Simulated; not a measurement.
Species: Er2+. Configuration: [Xe] 4f12 (the NIST ground configuration).

Calculated with a radial shooting solver on a logarithmic mesh with Libxc functionals: scalar-relativistic Kohn-Sham, TASK exchange with Perdew-Wang LDA correlation, spin-unpolarised, spherical densities, finite nucleus; meta-GGA in the generalised Kohn-Sham scheme; Fermi nuclear charge, rms radius 5.2516 fm.

Energy parts (Ry):
| part | energy |
|---|---|
| total | -26167.4459 |
| kinetic | 28362.5992 |
| electron-nucleus | -64159.5531 |
| Hartree | 10180.4834 |
| exchange-correlation | -550.9755 |

Orbitals (lengths in bohr, moments of r in powers of bohr):
| orbital | occ. | eigenvalue (Ry) | <r^2> | <r^4> |
|---|---|---|---|---|
| 1s | 2 | -4223.371 | 0.0005687 | 8.673e-07 |
| 2s | 2 | -712.5736 | 0.008849 | 0.0001349 |
| 2p | 6 | -630.3226 | 0.007198 | 0.0001026 |
| 3s | 2 | -161.1375 | 0.05811 | 0.005099 |
| 3p | 6 | -136.0260 | 0.05849 | 0.005387 |
| 3d | 10 | -104.4869 | 0.04881 | 0.004230 |
| 4s | 2 | -32.96512 | 0.2933 | 0.1256 |
| 4p | 6 | -24.65726 | 0.3326 | 0.1664 |
| 4d | 10 | -13.45710 | 0.3985 | 0.2617 |
| 4f | 12 | -1.21101 | 0.8822 | 2.500 |
| 5s | 2 | -5.09270 | 1.787 | 4.777 |
| 5p | 6 | -3.11868 | 2.454 | 9.312 |

The highest occupied level is 4f at -16.477 eV. Summed over all electrons, <r^2> = 36.47 bohr^2, which gives a Langevin (diamagnetic) susceptibility term of -28.9 x 10^-6 cm^3/mol. The electron density at the nucleus is 9.226e+05 e/bohr^3 (large components only).

Empty levels of this run are not shown, since the potential may be unsettled where no density lies.

The run behind this took 0.21 s (wall time) on one thread of Arm Neoverse N1. The host was shared, so the time is rough.
